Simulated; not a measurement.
Yb+, 69 electrons, occupied as [Xe] 4f14 6s1. Method: scalar-relativistic Kohn-Sham, LDA (Slater exchange, VWN5 correlation), spin-polarised, spherical densities, finite nucleus; open shells are filled with parallel spins first (spin-orbit coupling, left out, can overturn this in heavy ions); Fermi nuclear charge, rms radius 5.3108 fm; computed with a radial shooting solver on a logarithmic mesh with Libxc functionals.

Radial electron density D(r) = 4 pi r^2 rho(r):

r (bohr),D(r) (e/bohr),spin D(r)
0.002103,18.48,0.000818
0.002467,23.11,0.00101
0.002872,28.35,0.00123
0.003344,34.45,0.00148
0.003893,41.41,0.00174
0.004532,49.15,0.00203
0.005276,57.50,0.00230
0.006192,66.59,0.00256
0.007208,75.06,0.00273
0.008391,82.76,0.00279
0.009769,89.01,0.00269
0.01137,93.17,0.00239
0.01335,94.78,0.00185
0.01554,93.64,0.00115
0.01809,90.50,0.000371
0.02106,86.69,-0.000292
0.02451,84.13,-0.000581
0.02877,85.07,-0.000189
0.03349,90.84,0.00100
0.03899,101.1,0.00286
0.04539,113.4,0.00485
0.05284,123.4,0.00608
0.062,126.8,0.00563
0.07218,121.3,0.00340
0.08403,110.0,0.000600
0.09783,99.55,-0.000558
0.1139,96.85,0.00166
0.1326,103.3,0.00635
0.1556,112.6,0.00923
0.1811,112.8,0.00520
0.2109,98.91,-0.00485
0.2455,76.70,-0.0134
0.2858,59.09,-0.0128
0.3354,54.96,-0.00518
0.3904,61.01,-0.00453
0.4545,65.39,-0.0172
0.5291,60.54,-0.0302
0.616,47.95,-0.0216
0.7228,33.51,0.0161
0.8415,23.58,0.0539
0.9796,17.74,0.0616
1.14,14.03,0.0327
1.328,10.75,-0.00222
1.558,7.349,0.00493
1.814,4.548,0.0791
2.112,2.550,0.201
2.458,1.381,0.320
2.862,0.7972,0.386
3.332,0.5111,0.372
3.91,0.3257,0.286
4.551,0.1900,0.179
5.299,0.09137,0.0885
6.168,0.03440,0.0337
7.181,0.009761,0.00963
8.427,0.001835,0.00182
9.81,0.0002595,0.000257

D(r) has 4 maxima, at r = 0.0135, 0.0605, 0.169, 0.458 bohr, and minima at 0.0257, 0.110, 0.322 bohr, inside which lie 1.91, 11.13, 29.68 electrons.

Timing: the calculation behind this took 0.42 s (wall time) on one thread (processor not recorded).
